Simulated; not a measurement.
CH$_{3}$BOS$_{2}$, SMILES `B1OCSS1`. The species carries charge 0 and has multiplicity 1.

```csv
atom,x (Å),y (Å),z (Å)
B1,-0.2918,1.1390,0.6252
O2,0.7602,0.2953,0.5083
C3,0.5386,-0.8774,-0.2450
S4,-0.6383,-0.5497,-1.5831
S5,-1.7138,0.8166,-0.4375
H6,-0.2825,2.0313,1.4110
H7,0.1532,-1.6533,0.4224
H8,1.4745,-1.2017,-0.7013
```

Task: What are the harmonic wavenumbers in cm⁻¹ at PBE0-D4/def2-TZVP (finite differences of forces, unscaled)? (Best estimate.)

Result: Computed: 166, 314, 415, 513, 577, 729, 765, 818, 943, 965, 1105, 1217, 1248, 1386, 1491, 2691, 3056, 3136.

Task: Is this a minimum?

Result: Yes, all 18 modes are real.

Task: Give the ideal-gas thermochemistry at 298.15 K and 1 bar (rigid rotor, harmonic oscillator; point group C1, symmetry number 1).

Result: Zero-point energy 128.8 kJ/mol; H(298) − E = 144.3 kJ/mol; entropy 306.5 J/(mol·K), of which translation 167.0, rotation 110.4, vibration 29.0; G(298) − E = 52.9 kJ/mol.

Task: And at 400, 500, 600, 800 and 1000 K?

Result: 
```
T (K)  H − E (kJ/mol)  S (J/mol/K)  G − E (kJ/mol)
  400           153.3        332.5            20.4
  500           163.8        355.8           -14.1
  600           175.5        377.1           -50.7
  800           201.7        414.6          -130.0
 1000           230.4        446.6          -216.2
```

Wall times of runs on this molecule (8 atoms): PBE0-D4/def2-TZVP relaxation, 33 s; PBE0-D4/def2-TZVP vibrational analysis, 1.7 min. They ran on 2 threads of Intel Xeon 6975P-C. The hosts were shared, and the program was a development build.
